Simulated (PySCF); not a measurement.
AlClH3NO, SMILES [NH2][Al]([OH])[Cl]. Heavy atoms are numbered as in [Al:1]([Cl:2])([OH:3])[NH2:5]. Hydrogens are named by the atom that carries them.

The structure is a stationary point at PBE0-D3(BJ)/def2-SVP. The values are those of a single conformer.

These are M06-2X/def2-TZVPD run with PySCF values and carry that method's errors.

Atomic charges (e), one atom of each kind:

```csv
atom,meta-Löwdin,IAO
Al1,1.09,1.22
Cl2,-0.35,-0.38
O3 (OH),-0.80,-0.85
H on O3,0.35,0.37
N5 (NH2),-0.77,-0.92
H on N5,0.23,0.27
```
